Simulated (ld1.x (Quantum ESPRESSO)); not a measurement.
## Pseudopotential generation for Rn: TM, PBE, scalar-relativistic.

ld1.x (Quantum ESPRESSO) 7.5 was run on this input:

```
&input
   title='Rn', zed=86., rel=1, dft='PBE', iswitch=3,
   config='[Rn] 5f-2',
   nld=4, rlderiv=2.30, eminld=-5.0, emaxld=5.0, deld=0.02
 /
 &inputp
   pseudotype=2, tm=.true., lloc=0,
   nlcc=.false.,
   file_pseudopw='Rn.UPF', file_wfcaegen='ae.wfc', file_wfcncgen='nc.wfc', file_beta='beta', file_chi='chi'
 /
4
6P  2  1   6.00   0.00  2.10  2.10  0.0
5D  3  2  10.00   0.00  1.45  1.45  0.0
5F  4  3  -2.00   0.05  2.00  2.00  0.0
6S  1  0   2.00   0.00  1.45  1.45  0.0
 &test
   configts(1)='5d10 6s2 6p6'
 /
```

Command:

```bash
ld1.x < Rn.in > Rn.out
```

Output (shortened: banner, matrices, multipoles, cross overlaps and the repeated all-electron block are left out):

```
Program LD1 v.7.5
     --------------------------- All-electron run ----------------------------

     Rn
     scalar relativistic calculation

     atomic number is 86.00
     dft =PBE   lsd =0 sic =0 latt =0  beta=0.20 tr2=1.0E-14
     Exchange-correlation= PBE
                           (   1   4   3   4   0   0   0)
     mesh =1285 r(mesh) =  99.05277 a.u. xmin = -7.00 dx = 0.01250
     1 Ry =  13.60569312 eV, c = 137.03599908

     n l     nl                  e(Ry)          e(Ha)          e(eV)
     1 0     1S 1( 2.00)     -7250.8474     -3625.4237    -98652.8048
     2 0     2S 1( 2.00)     -1320.3284      -660.1642    -17963.9834
     2 1     2P 1( 6.00)     -1119.0420      -559.5210    -15225.3414
     3 0     3S 1( 2.00)      -323.8099      -161.9049     -4405.6580
     3 1     3P 1( 6.00)      -266.9205      -133.4603     -3631.6391
     4 0     4S 1( 2.00)       -77.1978       -38.5989     -1050.3295
     4 1     4P 1( 6.00)       -58.5804       -29.2902      -797.0274
     3 2     3D 1(10.00)      -212.5576      -106.2788     -2891.9934
     5 0     5S 1( 2.00)       -14.8207        -7.4103      -201.6453
     5 1     5P 1( 6.00)        -9.3917        -4.6958      -127.7804
     4 2     4D 1(10.00)       -38.1697       -19.0848      -519.3251
     6 0     6S 1( 2.00)        -1.6081        -0.8040       -21.8787
     5 2     5D 1(10.00)        -3.4005        -1.7002       -46.2660
     4 3     4F 1(14.00)       -15.9245        -7.9623      -216.6643
     6 1     6P 1( 6.00)        -0.5670        -0.2835        -7.7151

     final scf error:  1.5E-15 reached in  26 iterations

     Etot =  -47113.202978 Ry,  -23556.601489 Ha, -641007.781760 eV

     Ekin =   54073.064525 Ry,   27036.532263 Ha,  735701.522153 eV
     Encl = -118251.269347 Ry,  -59125.634674 Ha,-1608890.482141 eV
     Eh   =   17904.137059 Ry,    8952.068529 Ha,  243598.194452 eV
     Exc  =    -839.135215 Ry,    -419.567608 Ha,  -11417.016224 eV

     normalization and overlap integrals

     s(1S/1S) =  1.000000  <r> =   0.0150  <r2> =    0.0003  r(max) =   0.0092
     s(2S/2S) =  1.000000  <r> =   0.0632  <r2> =    0.0047  r(max) =   0.0534
     s(2P/2P) =  1.000000  <r> =   0.0580  <r2> =    0.0041  r(max) =   0.0449
     s(3S/3S) =  1.000000  <r> =   0.1631  <r2> =    0.0304  r(max) =   0.1508
     s(3P/3P) =  1.000000  <r> =   0.1660  <r2> =    0.0320  r(max) =   0.1527
     s(4S/4S) =  1.000000  <r> =   0.3565  <r2> =    0.1434  r(max) =   0.3356
     s(4P/4P) =  1.000000  <r> =   0.3817  <r2> =    0.1654  r(max) =   0.3572
     s(3D/3D) =  1.000000  <r> =   0.1506  <r2> =    0.0265  r(max) =   0.1235
     s(5S/5S) =  1.000000  <r> =   0.7687  <r2> =    0.6608  r(max) =   0.7194
     s(5P/5P) =  1.000000  <r> =   0.8707  <r2> =    0.8521  r(max) =   0.8051
     s(4D/4D) =  1.000000  <r> =   0.3987  <r2> =    0.1832  r(max) =   0.3617
     s(6S/6S) =  1.000000  <r> =   1.8635  <r2> =    3.9096  r(max) =   1.6416
     s(5D/5D) =  1.000000  <r> =   1.0766  <r2> =    1.3274  r(max) =   0.9353
     s(4F/4F) =  1.000000  <r> =   0.4072  <r2> =    0.1963  r(max) =   0.3192
     s(6P/6P) =  1.000000  <r> =   2.4794  <r2> =    7.0557  r(max) =   2.0558

     ------------------------ End of All-electron run ------------------------

     --------------------- Generating NC pseudopotential ---------------------

      Generating local pot.: lloc=0, matching radius rcloc =   1.4500

      Wfc   6P  rcut= 2.108  Using Troullier-Martins method

      Wfc   5D  rcut= 1.449  Using Troullier-Martins method

      Wfc   5F  rcut= 2.005  Using Troullier-Martins method

     ------------------- End of pseudopotential generation -------------------

     Computing logarithmic derivative in   2.28627
     Computing logarithmic derivative in   2.28627
     Computing the partial wave expansion
       no projector for channel:   0
     R is outside the sphere for l=    1 j= 0.00
     R is outside the sphere for l=    2 j= 0.00
     R is outside the sphere for l=    3 j= 0.00

     ---------------------- Testing the pseudopotential ----------------------

     Rn
     scalar relativistic calculation

     atomic number is 86.00   valence charge is 18.00
     dft =PBE   lsd =0 sic =0 latt =0  beta=0.20 tr2=1.0E-14
     mesh =1285 r(mesh) =  99.05277 xmin = -7.00 dx = 0.01250

     n l     nl             e AE (Ry)        e PS (Ry)    De AE-PS (Ry)
     3 2     5D   1(10.00)       -3.40048       -3.40051        0.00002
     1 0     6S   1( 2.00)       -1.60805       -1.60805        0.00000
     2 1     6P   1( 6.00)       -0.56705       -0.56705        0.00000

     eps = 8.3E-15  iter = 26

     Etot =  -47113.202978 Ry,  -23556.601489 Ha, -641007.781760 eV
     Etotps =  -218.457282 Ry,    -109.228641 Ha,   -2972.262742 eV

     Ekin =     105.730362 Ry,      52.865181 Ha,    1438.534854 eV
     Encl =    -357.733631 Ry,    -178.866815 Ha,   -4867.214002 eV
     Ehrt =     184.163715 Ry,      92.081857 Ha,    2505.674990 eV
     Ecxc =     -20.958458 Ry,     -10.479229 Ha,    -285.154347 eV
     Epseu=    -129.659270 Ry,     -64.829635 Ha,   -1764.104237 eV

     ---------------------- End of pseudopotential test ----------------------
```

Generation and configuration tests took about 2 s on one core of a shared server CPU.
